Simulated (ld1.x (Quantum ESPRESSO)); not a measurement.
## An all-electron radial function and its pseudo partner (actinium)

Columns: radius, all-electron u(r) and pseudo u(r) of the 6p shell (level -20.25 eV) of actinium in the configuration [Xe] 4f14 5d10 6s2 6p6 6d1 7s2 7p0; LDA (PZ), scalar-relativistic, PAW scheme, ld1.x (Quantum ESPRESSO) 7.5.

```json
{"r (bohr)": "0.182", "all-electron": "0.0235", "pseudo": "0.0209"}
{"r (bohr)": "0.365", "all-electron": "0.1492", "pseudo": "0.0815"}
{"r (bohr)": "0.548", "all-electron": "-0.3679", "pseudo": "0.1749"}
{"r (bohr)": "0.730", "all-electron": "-0.3953", "pseudo": "0.2899"}
{"r (bohr)": "0.912", "all-electron": "-0.0805", "pseudo": "0.4140"}
{"r (bohr)": "1.095", "all-electron": "0.2915", "pseudo": "0.5348"}
{"r (bohr)": "1.277", "all-electron": "0.5793", "pseudo": "0.6387"}
{"r (bohr)": "1.460", "all-electron": "0.7553", "pseudo": "0.7170"}
{"r (bohr)": "1.642", "all-electron": "0.8321", "pseudo": "0.7629"}
{"r (bohr)": "1.825", "all-electron": "0.8374", "pseudo": "0.7748"}
{"r (bohr)": "2.007", "all-electron": "0.7967", "pseudo": "0.7547"}
{"r (bohr)": "2.190", "all-electron": "0.7294", "pseudo": "0.7080"}
{"r (bohr)": "2.372", "all-electron": "0.6506", "pseudo": "0.6430"}
{"r (bohr)": "2.555", "all-electron": "0.5686", "pseudo": "0.5676"}
{"r (bohr)": "2.738", "all-electron": "0.4898", "pseudo": "0.4903"}
{"r (bohr)": "2.920", "all-electron": "0.4175", "pseudo": "0.4177"}
{"r (bohr)": "3.102", "all-electron": "0.3528", "pseudo": "0.3528"}
{"r (bohr)": "3.285", "all-electron": "0.2958", "pseudo": "0.2958"}
{"r (bohr)": "3.468", "all-electron": "0.2466", "pseudo": "0.2466"}
{"r (bohr)": "3.650", "all-electron": "0.2049", "pseudo": "0.2049"}
{"r (bohr)": "3.832", "all-electron": "0.1696", "pseudo": "0.1696"}
{"r (bohr)": "4.015", "all-electron": "0.1398", "pseudo": "0.1398"}
{"r (bohr)": "4.198", "all-electron": "0.1149", "pseudo": "0.1149"}
{"r (bohr)": "4.380", "all-electron": "0.0943", "pseudo": "0.0943"}
{"r (bohr)": "4.562", "all-electron": "0.0773", "pseudo": "0.0773"}
{"r (bohr)": "4.745", "all-electron": "0.0631", "pseudo": "0.0631"}
```

(1) How many radial nodes do the two functions have?

(2) At about which radius was the pseudo-wave matched?

(3) Is the pseudo-wave norm-conserving?

Answers

(1) The all-electron 6p function has n − l − 1 = 4 (the table is too coarse to show those close to the nucleus); the pseudo-wave has 0, since the states of the same l below it are removed with the core.

(2) 3.15 bohr. The columns agree to 0.0005 from 2.92 bohr on; several derivatives are matched, so the curves merge somewhat inside the radius.

(3) No, it belongs to a PAW set: the norm inside the radius is not constrained, and the difference is carried by the augmentation charge.

The run behind this needed 2.4 s on one thread (processor not recorded).
